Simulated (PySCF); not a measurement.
Geometries of 2 isomers of C3H2ClNSe, from PBE0-D3(BJ)/def2-SVP geometry optimisation, gas phase in PySCF 2.14.0. One conformer each, no zero-point energy, no frequencies.

Task: Which is lower in electronic energy at this level?
A.
```xyz
8
angstrom
Cl     2.456   -0.180   -0.212
C      0.753    0.024   -0.073
C     -0.132   -1.082    0.159
N     -1.408   -0.843    0.251
Se    -1.704    0.928    0.045
C      0.105    1.223   -0.170
H      0.231   -2.111    0.260
H      0.559    2.199   -0.342
```
B.
```xyz
8
angstrom
Cl     3.849    0.106   -0.243
C      2.195    0.606   -0.287
C      1.152   -0.311    0.074
C     -0.078    0.268   -0.025
Se     0.113    2.020   -0.590
N      1.905    1.816   -0.649
H      1.340   -1.339    0.385
H     -1.043   -0.193    0.186
```

Result: B. That is `Clc1cc[se]n1`, 2.8 kcal/mol below the other.

```tsv
SMILES	atoms numbered as above	E (Eh)	relative (kcal/mol)	relative (kJ/mol)	dipole (D)
Clc1cc[se]n1	[Cl:1][c:2]1[cH:3][cH:4][se:5][n:6]1	-3030.81432	0.0	0.0	3.19
Clc1cn[se]c1	[Cl:1][c:2]1[cH:3][n:4][se:5][cH:6]1	-3030.80983	2.8	11.8	1.64
```

Run times: of two timed runs behind this (PBE0-D3(BJ)/def2-SVP geometry optimisation; inputs of 8 atoms), the shorter took 24 s of wall time and the longer 35 s, on one thread (processor not recorded).
